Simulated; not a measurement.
The numbers below are computed, except where a source is named.
All-electron atom: Nd3+ in [Kr] 4d10 4f3.25 5s2 5p5.75 (fractional occupations, a model configuration). Level of theory: Dirac Kohn-Sham, BLYP, spin-unpolarised, spherical densities, finite nucleus; open shells are shared between the two j in proportion to 2j + 1; Fermi nuclear charge, rms radius 4.9123 fm (a radial shooting solver on a logarithmic mesh with Libxc functionals).

Unscreened Slater integrals over Kohn-Sham orbitals (eV). Large and small components are both included. Empty in this configuration: 5d3/2.

integral,value
"F0(4f7/2,4f7/2)",25.531
"F2(4f7/2,4f7/2)",11.905
"F4(4f7/2,4f7/2)",7.4215
"F6(4f7/2,4f7/2)",5.3255
"F0(4f7/2,4f5/2)",25.659
"F2(4f7/2,4f5/2)",11.968
"F4(4f7/2,4f5/2)",7.4622
"G2(4f7/2,4f5/2)",11.949
"G4(4f7/2,4f5/2)",7.4505
"G6(4f7/2,4f5/2)",5.3467
"F0(4f7/2,5p3/2)",17.203
"F2(4f7/2,5p3/2)",6.2991
"G2(4f7/2,5p3/2)",3.5428
"G4(4f7/2,5p3/2)",2.7002
"F0(4f7/2,5p1/2)",17.857
"G4(4f7/2,5p1/2)",2.9958
"F0(4f7/2,5d3/2)",13.384
"F2(4f7/2,5d3/2)",3.8422
"G3(4f7/2,5d3/2)",1.6481
"G5(4f7/2,5d3/2)",1.2432
"F0(4f5/2,4f5/2)",25.788
"F2(4f5/2,4f5/2)",12.034
"F4(4f5/2,4f5/2)",7.5040
"F0(4f5/2,5p3/2)",17.240
"F2(4f5/2,5p3/2)",6.2690
"G2(4f5/2,5p3/2)",3.4890
"G4(4f5/2,5p3/2)",2.6655
"F0(4f5/2,5p1/2)",17.899
"G2(4f5/2,5p1/2)",3.9146
"F0(4f5/2,5d3/2)",13.403
"F2(4f5/2,5d3/2)",3.8112
"G1(4f5/2,5d3/2)",2.0576
"G3(4f5/2,5d3/2)",1.6182
"F0(5p3/2,5p3/2)",14.587
"F2(5p3/2,5p3/2)",7.8919
"F0(5p3/2,5p1/2)",14.924
"G2(5p3/2,5p1/2)",8.0125
"F0(5p3/2,5d3/2)",12.152
"F2(5p3/2,5d3/2)",6.0366
"G1(5p3/2,5d3/2)",7.1910
"G3(5p3/2,5d3/2)",4.4612
"F0(5p1/2,5p1/2)",15.295
"F0(5p1/2,5d3/2)",12.323
"G1(5p1/2,5d3/2)",6.8312
"F0(5d3/2,5d3/2)",10.718
"F2(5d3/2,5d3/2)",5.6716

The run behind this needed 0.14 s of wall time on one thread (processor not recorded).
